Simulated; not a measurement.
Reactions of `C=C[SiH]([SiH3])Cl`.

Gas-phase electronic energies from the program, PBE0-D4/def2-TZVP geometries. CCSD(T)/CBS is the MP2 limit (def2-TZVPP, def2-QZVPP) plus CCSD(T) − MP2 in def2-TZVPP, frozen cores. This one scheme is used for every species. Each species was taken in one conformer, which may not be the lowest.

Question: Order these by ΔE at CCSD(T)/CBS, lowest first. (Best estimate.)
A. `C=C[SiH]([SiH3])Cl` + `BCO[SiH3]` → `B[SiH]([SiH3])Cl` + `C=CCO[SiH3]`
B. `C=C[SiH]([SiH3])Cl` → `C=C(Cl)[SiH2][SiH3]`
C. `C=C[SiH]([SiH3])Cl` + H–F → `C=C[SiH](F)Cl` + SiH₄
D. `C=C[SiH]([SiH3])Cl` + H₂ → `C=C[SiH2]Cl` + SiH₄
E. `C=C[SiH]([SiH3])Cl` + H₂ → `C=C[SiH2][SiH3]` + HCl
F. `C=C[SiH]([SiH3])Cl` + `BC` → `CB[SiH]([SiH3])Cl` + ethylene
G. `C=C[SiH]([SiH3])Cl` + `O[SiH2]O[SiH2]F` → `O[SiH2][SiH]([SiH3])Cl` + `C=CO[SiH2]F`

Answer: C (-144.6 kJ/mol), D (-20.1 kJ/mol), F (+12.7 kJ/mol), A (+45.4 kJ/mol), E (+79.6 kJ/mol), B (+149.6 kJ/mol), G (+206.6 kJ/mol).

Largest T1 diagnostic: 0.013, for `C=C[SiH2][SiH3]`.

Wall times of runs on species here: PBE0-D4/def2-TZVP vibrational analysis (14 runs), 0.15 s to 3.1 min each. They ran on 2 to 4 threads of various AMD EPYC, Arm Neoverse and Intel Xeon processors (where recorded). Some shared hosts; development build.
